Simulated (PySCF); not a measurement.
Constitutional and geometric isomers with formula CH8Si3. Isolated molecules, 0 K electronic values unless said otherwise. One relaxed conformer stands for each flexible species; it need not be the lowest. Strings in code marks are SMILES.

These are PBE-D3(BJ)/def2-TZVP // PBE0-D3(BJ)/def2-TZVP in PySCF values and carry that method's errors. Excitations are Tamm–Dancoff values on a coarser integration grid. The basis has no diffuse functions, so Rydberg states are missing or too high.

```
species                                            S1–T1 gap (TDA) (eV)  HOMO (eV)  brightest of the four lowest singlets (TDA) (eV)  S1 oscillator strength
-------------------------------------------------  --------------------  ---------  ------------------------------------------------  ----------------------
`[SiH](/[SiH3])=C/[SiH3]`                                          2.12      -5.89                                              4.57                   0.298
`[SiH2](C)[SiH]=[SiH2]` (C–Si–Si–Si torsion 105°)                  2.32      -5.12                                              4.14                   0.368
`C1[SiH2][SiH2][SiH2]1`                                            0.61      -6.15                                              5.24                   0.000
`C[Si](=[SiH2])[SiH3]`                                             1.87      -4.92                                              4.18                   0.002
`[SiH2]=C([SiH3])[SiH3]`                                           2.03      -6.15                                              4.72                   0.304
`[SiH2]=[SiH]C[SiH3]` (Si–Si–C–Si torsion 71°)                     2.29      -5.04                                              4.24                   0.069
```
